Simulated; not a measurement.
Basis-set extrapolation for C$_{6}$H$_{10}$Cl$_{2}$Si (`C=CC[Si](Cl)(Cl)CC=C`) (PBE0-D4/def2-TZVP geometry, frozen core). Multiplicity 1, RHF reference.

|  | def2-TZVPP | def2-QZVPP |
| --- | --- | --- |
| HF | -1441.178046 | -1441.222455 |
| MP2 correlation | -1.486728 | -1.598424 |
| CCSD(T) correlation | -1.644900 | not run |

Energies in hartree. Use E(X) = E(∞) + A·exp(−7.88·√X) for Hartree–Fock and E(X) = E(∞) + B·X^(−2.97) for correlation, with X = 3 and 4, and add CCSD(T) minus MP2 of the smaller set to the MP2 limit.

What is the CCSD(T) energy at the basis-set limit?

HF limit: -1441.222455 + (-0.044409) × 0.13774 = -1441.22857. MP2 limit: -1.598424 + (-0.111696) × 0.74074 = -1.68116. Higher-order term: -1.644900 − (-1.486728) = -0.15817. Total: -1443.06790 hartree, 153.7 kcal/mol below CCSD(T)/def2-TZVPP.

Wall time of a run on this molecule: CCSD(T)/def2-TZVPP single point, 46 s. It ran on one NVIDIA H100 GPU, with 5 threads of AMD EPYC 7R13. Shared host and GPU; development build.
